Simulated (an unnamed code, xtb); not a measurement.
C4H4F2O2S: which of two isomers lies lower

Structure a is `O=S1(=O)CC(F)=C[C@@H]1F`, a singlet and structure b is `O=S1(=O)C=C(F)[C@H](F)C1`, a singlet. Both are isolated molecules in the gas phase, relaxed with r2SCAN-D4/def2-SVP; the shapes shown needn't be the lowest conformers.

a (Å):

```xyz
13

C    -2.3071    1.1799    0.5551
C    -2.2428    0.3375   -0.6715
C    -1.2092   -0.4975   -0.8592
C    -0.2304   -0.5377    0.2590
F    -3.2231    0.4916   -1.5514
F    -0.4217   -1.6048    1.0970
O     0.2096    2.0917    0.5772
O    -0.5950    0.7797    2.6354
S    -0.5913    1.0346    1.1980
H    -3.0134    0.8065    1.3132
H    -2.5026    2.2405    0.3344
H    -1.1068   -1.1200   -1.7510
H     0.8314   -0.4894   -0.0377
```

b (Å):

```yaml
atoms:
  - { symbol: C, position_ang: [-2.1345, 1.6902, -0.0466] }
  - { symbol: C, position_ang: [-0.9941, 2.3674, 0.1005] }
  - { symbol: C, position_ang: [0.2879, 1.7443, -0.3853] }
  - { symbol: C, position_ang: [-0.0057, 0.2795, -0.6742] }
  - { symbol: F, position_ang: [-0.8907, 3.5882, 0.6021] }
  - { symbol: F, position_ang: [0.6957, 2.4113, -1.5264] }
  - { symbol: O, position_ang: [-2.2366, 0.1784, -2.2269] }
  - { symbol: O, position_ang: [-2.2966, -0.9671, 0.0445] }
  - { symbol: S, position_ang: [-1.8309, 0.1157, -0.8232] }
  - { symbol: H, position_ang: [-3.1491, 2.0069, 0.1986] }
  - { symbol: H, position_ang: [1.0844, 1.8648, 0.3710] }
  - { symbol: H, position_ang: [0.2884, -0.3797, 0.1542] }
  - { symbol: H, position_ang: [0.4512, -0.0488, -1.6178] }
```

Quicker runs give these differences E(b) − E(a): GFN2-xTB +4.56 kcal/mol; HF/STO-3G −1.13 kcal/mol (at GFN2-xTB geometries); r2SCAN-D4/def2-SVP//GFN2-xTB +0.36 kcal/mol.

**Question.** Estimate which is lower in electronic energy at CCSD(T)/def2-SVP + ΔMP2/def2-TZVPP, and by roughly how much.

**Answer.** Too close to call at this level: CCSD(T)/def2-SVP + ΔMP2/def2-TZVPP gives E(b) − E(a) = −0.57 kcal/mol.

Level by level:

```
                             level            geometry  E(b) − E(a) (kcal/mol)  departure from the last row (kcal/mol)  job, with rough time for the two
                          GFN2-xTB            GFN2-xTB                     +4.56                                   +5.13                      optimisation
                         HF/STO-3G            GFN2-xTB                     −1.13                                   −0.56              single point, 0.67 s
      r2SCAN-D4/def2-SVP//GFN2-xTB            GFN2-xTB                     +0.36                                   +0.92                 single point, 6 s
                r2SCAN-D4/def2-SVP  r2SCAN-D4/def2-SVP                     +1.98                                   +2.54                optimisation, 78 s
                       HF/def2-SVP  r2SCAN-D4/def2-SVP                     −0.78                                   −0.22           part of the CCSD(T) run
                      MP2/def2-SVP  r2SCAN-D4/def2-SVP                     +1.44                                   +2.01           part of the CCSD(T) run
                  CCSD(T)/def2-SVP  r2SCAN-D4/def2-SVP                     +1.16                                   +1.73                      single point
CCSD(T)/def2-SVP + ΔMP2/def2-TZVPP  r2SCAN-D4/def2-SVP                     −0.57                                                     single point, 2.6 min
```

As drawn, both hold the same kinds of bond in the same numbers.

The largest departure from CCSD(T)/def2-SVP + ΔMP2/def2-TZVPP is that of GFN2-xTB, 5.13 kcal/mol. The last row adds to CCSD(T) the change of the MP2 difference between the two basis sets, here −1.73 kcal/mol.

With thermal terms from frequencies at re-optimised GFN2-xTB minima (ideal gas, soft modes damped towards free rotors, one conformer each, 298.15 K, 1 atm): on the last row, ΔE + ΔZPE = −0.30, ΔH = −0.33, ΔG = −0.38 kcal/mol.

The correlated steps freeze 13 core orbitals. Run with the unnamed code, xtb 6.7.1; the last row on 4 threads of Arm Neoverse V1 on a shared host.

Wall times with 13 atoms in the input: unnamed code (10 runs), 0.31 to 65 s each. They ran on 4 threads of Arm Neoverse V1. The machines were shared, so the times are rough. The unnamed code was a development build.
